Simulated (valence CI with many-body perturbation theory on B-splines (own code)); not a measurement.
Cf⁷⁵⁺: key properties

Calculated by valence CI with perturbative core correlation (CI+MBPT): five valence electrons over a frozen Dirac-Fock core [Ar], radial functions for each j: 7 s, 7 p, 8 d, 6 f, 4 g, 1 h, with the one-electron correlation potential Σ1, the two-electron term Σ2, the three-electron term Σ3, Breit, model QED; selected CI, second order for the rest (own B-spline code, finite nucleus).

The last digits are not significant, and no measured levels were compared; by estimate large intervals hold to a few tenths of a per cent, small ones and those within an open d or f shell to about a per cent. The list stops below the first excitations out of the core. Only levels of the ground parity were solved; by the run's estimate the other parity begins above the list, which can be wrong where configurations are misplaced.

Levels are named by their leading jj configuration (3d3/2^4 stands for four electrons in 3d with j = 3/2), which in mixed levels can hold well under half, so a name can repeat and another be missing.

Rates and lifetimes use the calculated energies. Strong lines usually hold to 10 to 20 %, long lifetimes can be off by a factor of two.

Q: What is the ground level?

A: (3d3/2^4 3d5/2) J=5/2, composition 29 % 3d5 2D + 21 % 3d5 4P + 21 % 3d5 2F, g = 1.205.

Q: How well does LS coupling describe the low levels?

A: Among the lowest 10 levels the leading LS term, summed over configurations, holds 40 % on average. For single configurations the figures are 40 % in LS and 100 % in jj coupling. Terms mix most in the J = 5/2 level at 2015700 cm⁻¹, where the leading one holds 28 %.

Q: What is the ionisation energy?

A: 9663.4 eV; NIST lists 9660 ± 100 eV (theoretical).

Run time: the run behind this took 82 s (wall time) on one thread of Arm Neoverse V1. The host was shared, so the time is rough.
